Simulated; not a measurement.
All-electron atom: Hs4.5+ in [Rn] 5f14 7s(up 0.5, down 0.5) 6d(up 1.25, down 1.25) (fractional occupations, a model configuration).

Calculated with a radial shooting solver on a logarithmic mesh with Libxc functionals: scalar-relativistic Kohn-Sham, r2SCAN, spin-polarised, spherical densities, finite nucleus; meta-GGA in the generalised Kohn-Sham scheme; Fermi nuclear charge, rms radius 5.97 fm (estimated from 0.836 A^(1/3) + 0.57 fm).

Energy parts (hartree):
part                        energy
total                  -42526.0159
kinetic                 54624.1633
electron-nucleus      -111648.7199
Hartree                 15132.7786
exchange-correlation     -634.2380

Orbitals (lengths in bohr, moments of r in powers of bohr; <r^-3> diverges for s and p1/2):
orbital  occ.  eigenvalue (hartree)  <r^-3>      <r>
1s          2             -6407.419       -  0.01051
2s          2             -1284.366       -  0.04407
2p          6             -989.9100   97510  0.04358
3s          2             -342.6227       -   0.1146
3p          6             -263.4184   25300   0.1231
3d         10             -211.3607    2336   0.1133
4s          2             -97.37683       -   0.2448
4p          6             -71.65313    7230   0.2716
4d         10             -51.73155   626.9   0.2806
4f         14             -32.69685   146.3   0.2679
5s          2             -25.63752       -   0.4891
5p          6             -17.24410    1970   0.5609
5d         10             -10.11997   149.2   0.6369
5f         14              -3.55183   23.60   0.7953
6s          2              -5.84302       -    1.023
6p          6              -3.66559   370.5    1.264
6d        2.5              -1.91351   18.50    1.701
7s          1              -1.78899       -    2.234

The highest occupied level is 7s at -48.681 eV. Summed over all electrons, <r^2> = 47.34 bohr^2, which gives a Langevin (diamagnetic) susceptibility term of -37.5 x 10^-6 cm^3/mol.

Cost: the run behind this took 0.31 s of wall time on one thread (processor not recorded).
